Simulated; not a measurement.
MoCp(NO)2(CN) (C₆H₅MoN₃O₂). Total charge 0; singlet. Geometry PBE-D4/def2-SVP.

```tsv
atom	x (Å)	y (Å)	z (Å)
Mo1	-0.2018	0.5674	-0.4857
C2	0.1808	-1.7422	-0.0331
C3	-0.5768	-1.2305	1.0646
C4	0.2024	-0.2309	1.7243
C5	1.4596	-0.1260	1.0335
C6	1.4463	-1.0587	-0.0513
H7	-0.1470	-2.5199	-0.7339
H8	-1.5987	-1.5248	1.3303
H9	-0.1061	0.3493	2.6027
H10	2.2875	0.5428	1.3001
H11	2.2621	-1.2321	-0.7641
N12	-0.0019	0.6282	-2.3092
O13	0.2306	0.5874	-3.4599
N14	0.0297	2.3765	-0.2799
O15	0.2834	3.5048	-0.0737
C16	-2.2865	0.5810	-0.4646
N17	-3.4635	0.5278	-0.4000
```

In the def2 sets Mo takes a core potential; there is no spin–orbit coupling. Single mean-field runs in def2-TZVP are fitted with def2-universal-jkfit. The restricted singlet is unstable towards broken spin symmetry in Hartree–Fock (as tested in another run); at PBE-D4/def2-TZVP, PBE0-D4/def2-SVP, PBE0-D4/def2-TZVP, CAM-B3LYP-D4/def2-TZVP and others this wasn't settled.

Task: Estimate the orbital energies around the gap (eV) with PBE-D4/def2-TZVP, PBE0-D4/def2-SVP, PBE0-D4/def2-TZVP, CAM-B3LYP-D4/def2-TZVP, ωB97M-V/def2-TZVP.

Result: 
```tsv
orbital	PBE-D4/def2-TZVP	PBE0-D4/def2-SVP	PBE0-D4/def2-TZVP	CAM-B3LYP-D4/def2-TZVP	ωB97M-V/def2-TZVP
HOMO−9	-10.32	-11.95	-11.93	-13.40	-14.26
HOMO−8	-10.31	-11.86	-11.90	-13.37	-14.23
HOMO−7	-8.27	-9.54	-9.54	-10.93	-11.86
HOMO−6	-7.81	-9.07	-9.15	-10.69	-11.63
HOMO−5	-7.62	-9.02	-9.09	-10.54	-11.47
HOMO−4	-7.49	-8.84	-8.83	-10.11	-10.98
HOMO−3	-7.24	-8.44	-8.46	-9.77	-10.63
HOMO−2	-6.81	-7.78	-7.78	-8.91	-9.69
HOMO−1	-6.03	-7.16	-7.18	-8.46	-9.30
HOMO	-5.94	-7.01	-7.05	-8.29	-9.09
LUMO	-4.34	-3.53	-3.54	-2.53	-1.47
LUMO+1	-2.77	-2.07	-2.09	-1.13	-0.13
LUMO+2	-2.42	-1.64	-1.67	-0.67	0.34
LUMO+3	-2.17	-1.19	-1.21	-0.11	0.89
LUMO+4	-1.52	-0.55	-0.62	0.36	1.01
LUMO+5	-1.30	-0.22	-0.30	0.72	1.34
```

Timing: 5 timed runs behind this (inputs of 17 atoms) needed 3.3 to 9 s of wall time each (median 3.6 s), on 2 threads of AMD EPYC 7R13, plus one NVIDIA H100 GPU for 4 of the runs. Among them: PBE-D4/def2-TZVP single point, 3.3 s on one NVIDIA H100 GPU, with 2 threads; PBE0-D4/def2-SVP single point, 9 s on 2 threads. The times give a sense of scale, and aren't a controlled comparison. The hosts and some GPUs were shared, so the times are rough. The program was a development build.
